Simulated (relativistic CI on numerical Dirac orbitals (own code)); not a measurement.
## The 25-electron sequence from At LXI to Lr LXXIX

Calculated at this level of theory: Dirac-Coulomb-Breit CI, KLI orbitals optimised for each configuration, QED by a radiative potential, unscaled Slater integrals (own radial code, finite nucleus).

Configuration list (outside the closed core [Ne]): 3s²3p⁶3d⁷, 3s²3p⁶3d⁵4s², 3s²3p⁶3d⁶4s, 3s²3p⁵3d⁸, 3s3p⁶3d⁸, 3p⁶3d⁹, 3p⁵3d¹⁰. Double excitations out of closed p, d and f shells are left out; levels of such configurations are missing from the list, as are those of other unlisted configurations, and high levels can miss mixing partners.

Energies above each ion's lowest level, in eV. Levels are followed by their leading LS label, which can pass from one level to another where the coupling changes.

```csv
Ion,3s²3p⁶3d⁷ ⁴F9/2,3s²3p⁶3d⁷ ²P3/2,3s²3p⁶3d⁷ ²D5/2,3s²3p⁶3d⁷ ⁴F7/2,3s²3p⁶3d⁷ ⁴F9/2',3s²3p⁶3d⁷ ⁴P3/2,3s²3p⁶3d⁷ ⁴P5/2
At LXI,0,16.455,26.299,129.99,137.35,142.89,145.63
Rn LXII,0,16.751,26.801,137.59,144.98,150.72,153.5
Fr LXIII,0,17.049,27.305,145.52,152.94,158.87,161.71
Ra LXIV,0,17.349,27.81,153.79,161.24,167.37,170.25
Ac LXV,0,17.653,28.316,162.41,169.89,176.22,179.15
Th LXVI,0,17.958,28.824,171.39,178.9,185.42,188.4
Pa LXVII,0,18.267,29.334,180.73,188.27,195,198.02
Cm LXXII,0,19.847,31.908,233.36,241.02,248.81,252.06
Bk LXXIII,0,20.171,32.429,245.15,252.83,260.84,264.12
Cf LXXIV,0,20.497,32.952,257.38,265.08,273.31,276.64
Es LXXV,0,20.826,33.477,270.07,277.78,286.24,289.61
Fm LXXVI,0,21.158,34.005,283.23,290.96,299.65,303.05
Md LXXVII,0,21.493,34.535,296.87,304.61,313.54,316.98
No LXXVIII,0,21.83,35.067,311,318.76,327.92,331.4
Lr LXXIX,0,22.17,35.602,325.65,333.41,342.82,346.32
```

The lowest level keeps the configuration 3s²3p⁶3d⁷ and J = 9/2 throughout.

Between Z = 100 and 103 the energy of 3s²3p⁶3d⁷ ²P3/2 follows a local power law Z^1.6. For orientation: electrostatic splittings inside a shell grow about linearly with the screened charge, excitations that change n as its square, and fine structure as its fourth power; written in Z itself the exponents are larger, since the screened charge grows faster in proportion.

Cost: 15 timed runs behind this took 0.35 to 0.38 s of wall time each (median 0.36 s), on one thread of Arm Neoverse N1. The hosts were shared with other jobs.
